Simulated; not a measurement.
A trace of molecular dynamics of C3H10BN (15 atoms, charge 0, multiplicity 1).

Computed with RKS r2SCAN/6-31G.

```yaml
ensemble: NVE (velocity Verlet)
starting_velocities_drawn_for: 1000 K
seed: 823618
```

```csv
time (fs),T (K),potential energy less start (eV),conserved less start (meV/atom)
0.0,1000,0.000,0.00
6.0,2445,5.189,507.83
12.0,2952,10.184,897.54
18.0,3441,18.530,1508.74
24.0,3930,17.157,1472.01
30.0,330832,35.702,39329.70
36.0,464847,37.284,54448.20
42.0,464966,36.843,54432.13
48.0,462189,42.767,54515.92
54.0,461208,44.178,54500.19
60.0,460350,46.400,54552.21
66.0,461311,44.705,54546.77
72.0,461509,45.448,54618.52
78.0,464381,40.246,54593.43
84.0,467567,45.794,55320.26
90.0,467359,45.454,55274.31
96.0,469413,46.566,55578.50
102.0,468822,47.218,55555.83
108.0,466040,52.613,55603.83
114.0,463906,56.107,55597.69
120.0,463873,55.947,55583.29
```

Task: Can this run be trusted? Judge the integration.

Result: The conserved energy changed by up to 56000 meV per atom, so the integration failed: the time step of 3 fs is too long for the fastest motions that this run met, and the later frames carry no physical meaning.

The run took 22 min on 2 threads of Arm Neoverse N1 (shared host), peak memory 0.14 GiB.
